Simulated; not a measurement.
Results of a calculation; reference values are marked as such.
The rutherfordium ion Rf+, configuration [Rn] 5f14 7s2 7p1 (not the ground configuration).

Level of theory: Dirac Kohn-Sham, LDA (Slater exchange, Perdew-Wang correlation), spin-unpolarised, spherical densities, point nucleus; open shells fill j = l - 1/2 first (a radial shooting solver on a logarithmic mesh with Libxc functionals).

Energy parts (hartree):
part                        energy
total                  -38759.7771
kinetic                 51992.2360
electron-nucleus      -104278.1228
Hartree                 14113.5756
exchange-correlation     -587.4658

Orbitals (lengths in bohr, moments of r in powers of bohr; r(90%) holds 90 % of the orbital's charge):
orbital,occ.,eigenvalue (hartree),r(90%),<1/r>,<r^2>
1s1/2,2,-5794.710,0.0211,158.2,0.0001801
2s1/2,2,-1137.186,0.0739,41.20,0.002598
2p1/2,2,-1099.926,0.0632,40.96,0.001735
2p3/2,4,-835.2278,0.0792,26.30,0.002889
3s1/2,2,-298.0602,0.180,14.66,0.01699
3p1/2,2,-281.3086,0.172,14.51,0.01506
3p3/2,4,-218.3798,0.202,10.60,0.02107
3d3/2,4,-193.5347,0.179,10.51,0.01555
3d5/2,6,-181.8748,0.187,9.846,0.01711
4s1/2,2,-81.46862,0.374,6.265,0.07703
4p1/2,2,-73.70307,0.374,6.136,0.07572
4p3/2,4,-56.31168,0.430,4.798,0.1009
4d3/2,4,-44.52285,0.429,4.630,0.09723
4d5/2,6,-41.52367,0.445,4.394,0.1047
4f5/2,6,-25.97742,0.433,4.167,0.09265
4f7/2,8,-25.12499,0.440,4.079,0.09601
5s1/2,2,-19.62613,0.739,2.866,0.3081
5p1/2,2,-16.35517,0.765,2.745,0.3260
5p3/2,4,-11.66543,0.884,2.225,0.4352
5d3/2,4,-7.00295,0.976,2.008,0.5147
5d5/2,6,-6.32111,1.02,1.910,0.5582
6s1/2,2,-3.25177,1.62,1.198,1.451
6p1/2,2,-2.23711,1.80,1.073,1.769
6p3/2,4,-1.46992,2.20,0.8506,2.606
5f5/2,6,-1.10177,1.45,1.429,1.031
5f7/2,8,-0.99156,1.50,1.386,1.101
7s1/2,2,-0.51553,4.22,0.4313,9.634
7p1/2,1,-0.32757,5.17,0.3519,14.24
7p3/2,0,-0.25030,6.14,0.2925,20.21

The highest occupied level is 7p1/2 at -8.914 eV. Summed over all electrons, <r^2> = 77.17 bohr^2, which gives a Langevin (diamagnetic) susceptibility term of -61.1 x 10^-6 cm^3/mol.

Time and hardware: the calculation behind this took 0.19 s of wall time on one thread (processor not recorded).
